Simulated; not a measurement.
input.yaml

```yaml
crystal:
  lattice:
    - [7.67918, 0.0, 0.0]
    - [3.83959, 6.650365, 0.0]
    - [0.0, 0.0, 17.868765]
  atoms:
    - { symbol: H, position: [0.16666666, 0.16666666, 0.05596358] }
    - { symbol: H, position: [0.66666664, 0.16666666, 0.05596358] }
    - { symbol: H, position: [0.16666666, 0.66666663, 0.05596358] }
    - { symbol: H, position: [0.66666664, 0.66666663, 0.05596358] }
    - { symbol: Si, position: [0.16666666, 0.16666666, 0.13990894] }
    - { symbol: Si, position: [0.66666664, 0.16666666, 0.13990894] }
    - { symbol: Si, position: [0.16666666, 0.66666663, 0.13990894] }
    - { symbol: Si, position: [0.66666664, 0.66666663, 0.13990894] }
    - { symbol: Si, position: [-0.16666666, 0.33333332, 0.18377056] }
    - { symbol: Si, position: [0.33333332, 0.33333332, 0.18377056] }
    - { symbol: Si, position: [-0.16666666, 0.83333329, 0.18377056] }
    - { symbol: Si, position: [0.33333332, 0.83333329, 0.18377056] }
    - { symbol: Si, position: [-0.16666666, 0.33333332, 0.31535542] }
    - { symbol: Si, position: [0.33333332, 0.33333332, 0.31535542] }
    - { symbol: Si, position: [-0.16666666, 0.83333329, 0.31535542] }
    - { symbol: Si, position: [0.33333332, 0.83333329, 0.31535542] }
    - { symbol: Si, position: [0.0, 0.0, 0.35921704] }
    - { symbol: Si, position: [0.49999998, 0.0, 0.35921704] }
    - { symbol: Si, position: [0.0, 0.49999997, 0.35921704] }
    - { symbol: Si, position: [0.49999998, 0.49999997, 0.35921704] }
    - { symbol: H, position: [0.49999998, 0.0, 0.44036423] }
    - { symbol: H, position: [0.0, 0.49999997, 0.44036423] }
    - { symbol: H, position: [0.49999998, 0.49999997, 0.44036423] }
    - { symbol: Al, position: [0.66666664, 0.33333332, 0.49017181], spin: 1.0 }
    - { symbol: Cl, position: [0.99999995, 0.0, 0.48177728] }
    - { symbol: Cl, position: [0.80295847, 0.50752563, 0.51874122] }
    - { symbol: Cl, position: [0.35618194, 0.46963225, 0.51874122] }
magnetization:
  spin_polarized: true
basis:
  ecutwfc: 420.0
kpoints:
  mp_grid: { grid: [2, 2, 1] }
hamiltonian:
  xc: lda
  pseudopotentials: { kind: paw, paw: { folder: soft_1 } }
scf:
  occupations: { method: gaussian, width: 0.05 }
  lower_state_search: "off"
relax:
  f_tol: 0.03
  max_steps: 60
  adjacent_minimum: "off"
  constraints: [{ sites: [0, 1, 2, 3, 4, 5, 6, 7] }]
output:
  write_density: true
  write_potential: true
  elf: true
  volumetric_format: npy
```

Launched with:

```bash
$ dft run input.yaml --threads 2 --pin off --max-ram 5120MiB --backend cpu --events-out ev --progress --plain --runs-dir out
```

Hardware: 2 threads of Arm Neoverse V1, on a shared host.

**Question.** Roughly how long does this run take, and how much memory?

**Answer.** 6 min, with a peak of 1.3 GiB, for 18 ionic steps.
